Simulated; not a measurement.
Consider the atomization: `O[SiH](Cl)C1=CC1` → 3 C• + Cl• + 5 H• + O• + Si•.

Computed with an electronic-structure code on PBE0-D4/def2-TZVP structures; ΔE is electronic, products minus reactants. CBS: MP2 limit from def2 TZ/QZ plus the TZ coupled-cluster correction, frozen cores. This one scheme is used for every species, atoms too. For atomizations the MP2-based limit and the directly extrapolated one differ by several kJ/mol either way, and by 10 to 25 for some Ge, Se and Sn compounds, so smaller differences from it don't rank the levels. Functionals use def2-TZVPP. Open shells (•) are unrestricted, without spin–orbit coupling. Spin–orbit coupling would lower the free atoms: a little for C, Cl, O, Si. One conformer a species, not always the lowest.

CCSD(T)/CBS gives +1057.3 kcal/mol.

Problem. Another level gave +1053.4 kcal/mol. Which?
A. revPBE/def2-TZVPP
B. CCSD/def2-TZVPP
C. PBE0-D4/def2-TZVPP
D. r2SCANh/def2-TZVPP

Solution. D. r2SCANh 1053.4, PBE0-D4 1063.2, CCSD/def2-TZVPP 1008.1, revPBE 1036.7 kcal/mol.

Largest T1 diagnostic among the species: 0.012.

Leaving LDA and LC-ωPBE aside and taking each functional with its dispersion term where it has one, the values, not all of them listed here, spread over 64.2 kcal/mol, from BHLYP-D4 to PBE-D4. LDA lies +139.8 kcal/mol from PBE without D4, its usual overbinding. From BLYP to BHLYP (50 % exact exchange), in def2-TZVPP and without D4, ΔE moves by −26.1 kcal/mol: exact exchange takes away binding that semilocal exchange gives to molecules.

Wall times of runs on species here (11 atoms): PBE-D4/def2-TZVPP single point, 3.5 s; LC-wPBE/def2-TZVPP single point, 3.7 s; PBE0-D4/def2-TZVPP single point, 4.9 s; PBE0-D4/def2-TZVP relaxation, 57 s; PBE0-D4/def2-TZVP vibrational analysis, 4.4 min; CCSD(T)/def2-TZVPP single point, 5.7 min. They ran on 4 threads of Arm Neoverse V1. The hosts were shared, so the times are rough. The program was a development build.
